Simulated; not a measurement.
fac-MnBr3(py)3 (C₁₅H₁₅Br₃MnN₃). Total charge 0; quintet. Geometry r2SCAN-D4/def2-SVP; atoms count from 1.

```xyz
37

Br   -1.850    1.863    2.794
Br    1.702    1.995    2.569
Br    0.037    3.992    0.087
C     1.004   -0.133   -1.293
C     1.824   -0.520   -2.352
C     2.950    0.254   -2.641
C     3.208    1.382   -1.860
C     2.331    1.704   -0.823
C    -2.581    0.208   -0.037
C    -3.541   -0.208   -0.957
C    -3.541    0.356   -2.234
C    -2.575    1.315   -2.540
C    -1.642    1.672   -1.569
C     1.372   -1.317    1.664
C     1.741   -2.498    2.308
C     0.806   -3.138    3.123
C    -0.455   -2.559    3.266
C    -0.732   -1.374    2.580
Mn   -0.131    1.664    1.074
N     1.249    0.956   -0.548
N    -1.647    1.125   -0.340
N     0.154   -0.765    1.778
H     0.122   -0.720   -1.019
H     1.579   -1.413   -2.932
H     3.617   -0.019   -3.464
H     4.077    2.017   -2.045
H     2.474    2.585   -0.190
H    -2.568   -0.172    0.986
H    -4.281   -0.955   -0.661
H    -4.288    0.058   -2.975
H    -2.538    1.797   -3.520
H    -0.880    2.440   -1.741
H     2.098   -0.773    1.054
H     2.752   -2.893    2.178
H     1.061   -4.062    3.650
H    -1.219   -3.003    3.910
H    -1.689   -0.860    2.719
```

Single mean-field runs in def2-TZVP are fitted with def2-universal-jkfit. The charge 0 quintet is spin-contaminated (final ⟨S²⟩ up to 6.19, 6.00 for a pure state). Another isomer (quintet) lies 0.56 eV lower at PBE0-D4/def2-TZVP; other spin states weren't run for this one.

Estimate the Mulliken populations of the heavy atoms from the PBE0/def2-TZVP orbitals of the program.


```tsv
atom	charge (e)	spin (α − β)	d electrons
Br1	-0.40	-0.06	–
Br2	-0.31	-0.16	–
Br3	-0.49	0.06	–
C4	-0.03	0.01	–
C5	-0.10	0.00	–
C6	-0.11	0.00	–
C7	-0.12	0.00	–
C8	0.01	0.01	–
C9	0.03	0.02	–
C10	-0.12	-0.01	–
C11	-0.11	0.01	–
C12	-0.11	-0.01	–
C13	0.00	0.01	–
C14	0.03	0.01	–
C15	-0.13	0.00	–
C16	-0.12	0.00	–
C17	-0.13	0.00	–
C18	0.00	0.01	–
Mn19	0.49	4.23	5.24
N20	-0.17	-0.04	–
N21	-0.09	-0.08	–
N22	-0.21	-0.01	–
```
Mulliken values depend strongly on the basis.

Where does the spin sit?

Summed by element: Br -0.16, C 0.06, Mn 4.23, N -0.13, H 0.01, of 4 unpaired in all. Largest on single atoms: Mn19 4.23, Br2 -0.16, N21 -0.08.

And the Mayer bond orders between heavy atoms (over 0.3)?

Br1–Mn19 0.84 (2.44 Å); Br2–Mn19 0.91 (2.39 Å); Br3–Mn19 0.76 (2.53 Å); Mn19–N20 0.35 (2.24 Å); Mn19–N21 0.42 (2.14 Å); C4–C5 1.43 (1.39 Å); C4–N20 1.34 (1.34 Å); C5–C6 1.42 (1.40 Å); C6–C7 1.44 (1.40 Å); C7–C8 1.42 (1.40 Å); C8–N20 1.38 (1.34 Å); C9–C10 1.46 (1.39 Å); C9–N21 1.34 (1.34 Å); C10–C11 1.44 (1.40 Å); C11–C12 1.43 (1.40 Å); C12–C13 1.44 (1.39 Å); C13–N21 1.36 (1.35 Å); C14–C15 1.46 (1.39 Å); C14–N22 1.37 (1.34 Å); C15–C16 1.44 (1.40 Å); C16–C17 1.45 (1.40 Å); C17–C18 1.46 (1.40 Å); C18–N22 1.40 (1.34 Å).
